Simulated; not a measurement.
Reactions of C2H7SSb, SMILES `C[CH2][SbH][SH]`.

Computed with an electronic-structure code on PBE0-D4/def2-TZVP structures; ΔE is electronic, products minus reactants. CBS: MP2 limit from def2 TZ/QZ plus the TZ coupled-cluster correction, frozen cores. This one scheme is used for every species, atoms too. DFT in def2-TZVPP. No spin–orbit coupling; open shells (•) take unrestricted orbitals. Spin–orbit coupling would lower the free atoms: a little for C, S. def2 core potentials past Kr. For Ga, Mg, Sb outer-core shells are correlated without core-valence functions, so the limit isn't a true one: a few kJ/mol of doubt a bond, and 10 to 20 or more in all where bonds break to atoms. Scalar relativity is left out up to krypton. Each species was taken in one conformer, which may not be the lowest.

```tsv
reaction	CCSD(T)/CBS(def2) (eV)
`C[CH2][SbH][SH]` → 2 C• + 7 H• + S• + Sb•	37.87
`C[CH2][SbH][SH]` + `C[SiH2]O[SiH2]Cl` → `C[SiH2][SbH][SH]` + `CCO[SiH2]Cl`	1.46
`C[CH2][SbH][SH]` + `[NH2][Mg][OH]` → `C[O][Mg][NH2]` + `[CH3][SbH][SH]`	0.59
`C[CH2][SbH][SH]` + `[F][Ga]([F])[F]` → `[F][SbH][SH]` + `C[CH2][Ga]([F])[F]`	?
`C[CH2][SbH][SH]` → `[CH2]` (triplet) + `[CH3][SbH][SH]`	4.49
`C[CH2][SbH][SH]` → `[SH][SbH2]` + ethylene	?
`C[CH2][SbH][SH]` + CH₄ → `[CH3][SbH][SH]` + ethane	0.07
`C[CH2][SbH][SH]` + H₂ → `[CH3][SbH][SH]` + CH₄	-0.73
`C[CH2][SbH][SH]` → `C[S][SbH][CH3]`	0.10
`C[CH2][SbH][SH]` + `CC(C)C(C)C` → `[SH][SbH2]` + `CCCC(C)C(C)C`	?
```

**Question.** Fill in the missing values. (An estimate is asked.)

**Answer.** The program gave: `C[CH2][SbH][SH]` + `[F][Ga]([F])[F]` → `[F][SbH][SH]` + `C[CH2][Ga]([F])[F]`: -0.06 eV; `C[CH2][SbH][SH]` → `[SH][SbH2]` + ethylene: +1.37 eV; `C[CH2][SbH][SH]` + `CC(C)C(C)C` → `[SH][SbH2]` + `CCCC(C)C(C)C`: +0.27 eV.

Largest T1 diagnostic: 0.015, for `[F][Ga]([F])[F]`.

Wall-clock times of runs on species here (2 to 26 atoms): PBE0-D4/def2-TZVPP single point (19 runs), 0.05 to 7.5 s each on 2 to 6 threads, plus one NVIDIA H100 GPU for 2 of the runs; PBE0-D4/def2-TZVP vibrational analysis (15 runs), 0.15 s to 5.6 min each on 2 to 4 threads. They ran on various AMD EPYC, Arm Neoverse and Intel Xeon processors (where recorded). Some hosts and some GPUs were shared with other jobs. The program was a development build.
